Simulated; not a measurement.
Ideal-gas functions of ClFGaH$_{3}$O$_{2}$Si (`O[Si](O)(F)[GaH][Cl]`) at 800 K and 1 bar, from a frequency run at PBE0-D4/def2-TZVP.

Molar mass 187.28 g/mol, point group C1 (symmetry number 1), electronic degeneracy 1, moments of inertia 196.684, 552.164, 621.313 u Å². Harmonic wavenumbers (cm⁻¹, unscaled): 27, 52, 119, 152, 188, 220, 256, 325, 338, 393, 433, 453, 607, 779, 821, 852, 938, 986, 2006, 3897, 3910.

Use S(trans) = R[1.5 ln M + 2.5 ln T − 1.1517]; rotational temperatures θ = 24.2544 K / I; S(rot) = R[ln(√π/σ · √(T³/θAθBθC)) + 1.5]; for each mode x = 1.438777 ν̃/T, S = R[x/(eˣ − 1) − ln(1 − e⁻ˣ)] and H = RT x/(eˣ − 1); 1 cm⁻¹ = 0.0119627 kJ/mol; R = 8.31446 J/(mol·K).

By hand: the entropy, in J/(mol·K).

Translation 194.6. Rotation: θ = 0.1233, 0.0439, 0.039 K, giving 135.8. Vibration, mode by mode: 33.47, 28.02, 21.15, 19.12, 17.37, 16.08, 14.84, 12.90, 12.58, 11.37, 10.60, 10.24, 7.99, 6.16, 5.79, 5.53, 4.89, 4.56, 1.06, 0.06, 0.06, in all 243.8. Electronic 0.0. Sum 574.2 J/(mol·K).

By hand: H − E and G − E in kJ/mol, counted from the electronic energy.

Zero-point energy ½ × 17752 × 0.0119627 = 106.2; thermal vibration 82.0; translation, rotation and pV give 4 RT = 26.6. H − E = 214.8 kJ/mol, and G − E = 214.8 − 800 × 574.2/1000 = -244.6 kJ/mol.

Vibration gives 42 % of the entropy, 82.6 J/(mol·K) of it from the modes under 150 cm⁻¹: soft modes count most, and the harmonic formula is weakest for them. The sum counts one conformer and one mirror image; others add a mixing term.

Wall-clock times of runs on this molecule (9 atoms): PBE0-D4/def2-TZVP vibrational analysis, 3.4 min; PBE0-D4/def2-TZVP relaxation, 4.8 min. They ran on 4 threads of Arm Neoverse V2. The hosts were shared, and the program was a development build.
